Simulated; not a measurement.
Two structures of C3H7Si, doublet, reached by relaxing down either side of one saddle point (PBE0-D4/def2-TZVP). Energies are electronic, without zero-point energy. Program: an electronic-structure code. Basis: def2-TZVPP and def2-QZVPP. Cores are frozen in the correlated methods; orbitals are unrestricted. Extrapolation: Hartree–Fock as exp(−7.88 √X), correlation as X^−2.97. First:

```json
{"atom": "C1", "x (Å)": "0.4997", "y (Å)": "0.8615", "z (Å)": "-1.3527"}
{"atom": "C2", "x (Å)": "0.7048", "y (Å)": "1.1216", "z (Å)": "-0.0947"}
{"atom": "C3", "x (Å)": "0.8987", "y (Å)": "1.3633", "z (Å)": "1.1661"}
{"atom": "Si4", "x (Å)": "-1.1767", "y (Å)": "-1.8564", "z (Å)": "-0.1710"}
{"atom": "H5", "x (Å)": "1.2007", "y (Å)": "0.2611", "z (Å)": "-1.9231"}
{"atom": "H6", "x (Å)": "-0.3704", "y (Å)": "1.2499", "z (Å)": "-1.8715"}
{"atom": "H7", "x (Å)": "0.5052", "y (Å)": "0.6986", "z (Å)": "1.9287"}
{"atom": "H8", "x (Å)": "1.4575", "y (Å)": "2.2338", "z (Å)": "1.4932"}
{"atom": "H9", "x (Å)": "0.1611", "y (Å)": "-2.0613", "z (Å)": "0.4423"}
{"atom": "H10", "x (Å)": "-1.9696", "y (Å)": "-3.1169", "z (Å)": "-0.1218"}
{"atom": "H11", "x (Å)": "-1.9110", "y (Å)": "-0.7553", "z (Å)": "0.5045"}
```

Second:

C1  (0.077, 0.174, -1.058)
C2  (0.714, 1.140, -0.175)
C3  (0.907, 1.383, 1.094)
Si4  (-0.784, -1.235, -0.120)
H5  (0.812, -0.271, -1.739)
H6  (-0.670, 0.665, -1.693)
H7  (0.517, 0.727, 1.878)
H8  (1.465, 2.250, 1.434)
H9  (0.206, -1.976, 0.704)
H10  (-1.406, -2.172, -1.094)
H11  (-1.839, -0.684, 0.768)
(Å)

**Question.** Which bonds change from the first to the second?

**Answer.** C₃H₄ (C=C=C) + SiH₃ → C₃H₇Si ([CH2][C][CH2][SiH3]); bonds formed: C1–Si4.

**Question.** Give the saddle point's structure and its height above each. (Judge from chemistry; the value comes from the calculation.)

**Answer.** The calculation gives: 0.169 eV above the first and 1.152 eV above the second (CCSD(T) at an estimated basis limit (MP2 extrapolated from triple and quadruple zeta, plus CCSD(T) − MP2 in triple zeta)).
```
11
angstrom
C 0.3100 0.5533 -1.1956
C 0.6574 1.0434 -0.0239
C 0.9453 1.4383 1.1767
Si -1.0073 -1.5830 -0.2685
H 1.0039 -0.0532 -1.7681
H -0.5608 0.9344 -1.7180
H 0.6171 0.8743 2.0463
H 1.5212 2.3415 1.3550
H 0.1756 -2.0302 0.5148
H -1.7832 -2.7874 -0.7028
H -1.8792 -0.7315 0.5843
```

No T1 diagnostic of these runs exceeds 0.034. ⟨S²⟩ of the unrestricted Hartree–Fock references: 0.77 to 0.98 (a pure state has 0.75). The unrestricted reference is spin-contaminated, which hurts MP2 most.

Radical steps of this kind take place in plasma deposition and etching.

Labels in which every atom is bracketed show which atoms are joined, not bond orders.

For scale, one of the runs: CCSD(T)/def2-TZVPP, 233 basis functions, launched by `dft run in.yaml --threads 8 --pin off --events-out ev --progress --plain --max-ram 19148MiB`. Hardware: 8 CPU threads of a Oxide Virtual Turin-like, shared host. Wall time 78 s; peak host memory 11 GiB.
